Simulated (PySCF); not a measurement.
Highest occupied level (eV) of eight halogen compounds: PBE beside PBE0, computed with PySCF for isolated molecules in the bases named; differences from unrounded values. The eight are the first of their class met in an unordered collection, after screening for sound electronic states; none was chosen by its value. Each molecule has one DFT geometry for both levels.

```json
[
 {"molecule": "1-bromocyclobutene (C4H5Br), SMILES BrC1=CCC1", "basis": "def2-TZVP", "PBE0": "-6.98", "PBE": "-5.88", "difference": "1.10"},
 {"molecule": "C₄H₄ClF, SMILES CC(Cl)=C=CF", "basis": "def2-TZVP", "PBE0": "-7.70", "PBE": "-6.50", "difference": "1.20"},
 {"molecule": "C₄H₆F₂, SMILES F[C@H]1C[C@@H](F)C1", "basis": "def2-TZVP", "PBE0": "-8.98", "PBE": "-7.34", "difference": "1.64"},
 {"molecule": "C₄H₆F₂, SMILES F[C@H]1CC[C@@H]1F", "basis": "def2-TZVP", "PBE0": "-8.79", "PBE": "-7.19", "difference": "1.60"},
 {"molecule": "C₃H₄BrCl, SMILES C/C(Cl)=C\\Br", "basis": "def2-TZVP", "PBE0": "-7.07", "PBE": "-5.93", "difference": "1.14"},
 {"molecule": "C5H7F, SMILES C[C@@H]1C=C[C@@H]1F", "basis": "def2-TZVP", "PBE0": "-7.70", "PBE": "-6.55", "difference": "1.14"},
 {"molecule": "C₄H₃ClF₂, SMILES C(=C(Cl)C)=C(F)F", "basis": "def2-TZVP", "PBE0": "-7.77", "PBE": "-6.46", "difference": "1.31"},
 {"molecule": "(1E)-1-chloro-1-fluorobuta-1,3-diene (C4H4ClF), SMILES C=C/C=C(\\F)Cl", "basis": "def2-TZVP", "PBE0": "-6.72", "PBE": "-5.68", "difference": "1.04"}
]
```

PBE lies below PBE0 in 0 and above it in 8 of the eight; the mean signed difference is 1.27 and the largest 1.64 eV.
